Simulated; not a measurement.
Species: Ge3+. Configuration: [Ne] 3s2 3p5.75 3d10 4s1 5s0.25 (fractional occupations, a model configuration). All-electron calculation, scalar-relativistic Kohn-Sham, r2SCAN, spin-polarised, spherical densities, finite nucleus; open shells are filled with parallel spins first; meta-GGA in the generalised Kohn-Sham scheme; Fermi nuclear charge, rms radius 4.0742 fm. Program: a radial shooting solver on a logarithmic mesh with Libxc functionals.

Local quantities along the radius. ELF = 1/(1 + alpha^2) is the electron localisation function; alpha = (tau - tau_W)/tau_unif compares the Pauli kinetic energy density with that of the uniform gas (summed over spins). tau is taken from the large components.

r (bohr),ELF,alpha
0.003683,1.000,0.01990
0.004253,1.000,0.02074
0.004912,1.000,0.02182
0.005672,0.999,0.02320
0.006551,0.999,0.02496
0.007505,0.999,0.02708
0.008668,0.999,0.02995
0.01001,0.999,0.03369
0.01156,0.999,0.03864
0.01335,0.998,0.04530
0.01542,0.997,0.05446
0.01781,0.995,0.06736
0.0204,0.993,0.08478
0.02356,0.988,0.1119
0.02721,0.977,0.1535
0.03143,0.954,0.2190
0.03629,0.905,0.3241
0.04191,0.805,0.4926
0.04841,0.639,0.7509
0.05546,0.463,1.078
0.06405,0.330,1.424
0.07397,0.288,1.574
0.08542,0.333,1.415
0.09865,0.460,1.084
0.1139,0.618,0.7867
0.1316,0.737,0.5977
0.1507,0.792,0.5130
0.1741,0.792,0.5130
0.2011,0.716,0.6297
0.2322,0.532,0.9386
0.2682,0.315,1.475
0.3097,0.228,1.841
0.3577,0.297,1.538
0.4098,0.480,1.041
0.4732,0.662,0.7153
0.5465,0.750,0.5773
0.6312,0.768,0.5494
0.729,0.734,0.6014
0.8419,0.645,0.7411
0.9722,0.498,1.004
1.114,0.339,1.397
1.286,0.219,1.887
1.486,0.182,2.121
1.716,0.221,1.879
1.982,0.300,1.526
2.288,0.244,1.758
2.643,0.058,4.012
3.028,0.017,7.585
3.497,0.028,5.925
4.038,0.214,1.915
4.664,0.696,0.6611
5.386,0.940,0.2523
6.221,0.988,0.1091
7.184,0.997,0.05649
8.231,0.999,0.03635
9.505,0.999,0.02622

On this mesh the ELF has minima near r = 0.074, 0.31, 1.5, 3.0 bohr, which separate the shells, and maxima near 0.15 (0.79), 0.63 (0.77), 2.0 (0.30).

Cost: the run behind this needed 0.21 s of wall time on one thread (processor not recorded).
